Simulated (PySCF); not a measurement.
Choosing a molecule for a target property.

All species are isolated and taken at one optimised geometry, non-relativistic unless stated; the electronic structure was computed with PySCF and density fitting.

The conformers computed, where there is a choice (atom-mapped SMILES and torsion angles):
- `[CH3:1][CH2:2][CH2:3][CH2:4][C:5]#[N:6]`: C1–C2–C3–C4 -178°, C2–C3–C4–C5 65°
- `[CH:1]#[C:2][c:3]1[cH:4][cH:5][cH:6][cH:7][c:8]1[NH2:9]`: H–N9–C8–C7 -165°, H–N9–C8–C7 -22°
- `[CH2:1]=[CH:2][c:3]1[p:4][cH:5][cH:6][n:7]1[CH:8]=[CH2:9]`: C1–C2–C3–P4 -14°, C6–N7–C8–C9 -28°
- `[CH2:1]=[CH:2][CH2:3][CH2:4][N:5]=[CH2:6]`: C1–C2–C3–C4 -122°, C2–C3–C4–N5 -69°, C3–C4–N5–C6 123°
- `[CH3:1]/[N:2]=[CH:3]/[CH:4]1[CH2:5][CH2:6]1`: N2–C3–C4–C5 145°

Question: Wanted: dipole moment below 2 D (PBE0/def2-SVPD) and lowest singlet excitation above 4.4 eV (TDDFT PBE0/def2-SVPD), at GFN2-xTB geometries. Which candidate meets both?
A. `C=CC1=PC=CN1C=C`
B. `C#Cc1ccccc1N`
C. `C(CC#N)CC`
D. `C=CCCN=C`
E. `C#CC1=NC=CC=C1C`

Answer: D. Computed values:
| species | dipole moment | lowest singlet excitation |
| --- | --- | --- |
| C=CCCN=C | 1.24 D | 4.88 eV |
| C#Cc1ccccc1N | 1.54 D | 4.33 eV |
| C#CC1=NC=CC=C1C | 2.53 D | 4.54 eV |
| C=CC1=PC=CN1C=C | 2.82 D | 3.82 eV |
| C(CC#N)CC | 4.04 D | 7.85 eV |

Question: Wanted: lowest triplet excitation (Tamm–Dancoff) below 4.2 eV (TDA PBE0/def2-SVPD) and HOMO energy below -6.5 eV (PBE0/def2-SVPD), at GFN2-xTB geometries. Which candidate meets both?
A. `C/N=C/C1CC1`
B. `CCCCC#N`
C. `C=CCCN=C`
D. `C#Cc1ccccc1N`

Answer: C. Computed values:
```csv
species,lowest triplet excitation (Tamm–Dancoff),HOMO energy
C#Cc1ccccc1N,3.35 eV,-6.01 eV
C=CCCN=C,4.03 eV,-7.30 eV
C/N=C/C1CC1,4.37 eV,-7.05 eV
CCCCC#N,6.47 eV,-9.20 eV
```

Question: Wanted: smallest rotational constant between 0.9 GHz and 1.7 GHz (GFN2-xTB) and HOMO–LUMO gap above 8 eV (PBE0/def2-SVPD), at GFN2-xTB geometries. Which candidate meets both?
A. `CCCCC#N`
B. `n1(c(pcc1)C=C)C=C`
C. `C=CCCN=C`
D. `C#Cc1ccccc1N`
E. `C/N=C/C1CC1`

Answer: A. Computed values:
```
          species  smallest rotational constant  HOMO–LUMO gap
n1(c(pcc1)C=C)C=C                     0.808 GHz        4.36 eV
     C#Cc1ccccc1N                     1.010 GHz        5.19 eV
          CCCCC#N                     1.592 GHz        9.55 eV
      C/N=C/C1CC1                     1.656 GHz        7.14 eV
         C=CCCN=C                     1.743 GHz        6.88 eV
```

Run times: 6 timed runs behind this (TDDFT PBE0/def2-SVPD; inputs of 15 to 17 atoms) took 16 to 50 s of wall time each (median 33 s), on one thread of Arm Neoverse V1 or Arm Neoverse V2 (where recorded). Some hosts were shared with other jobs.
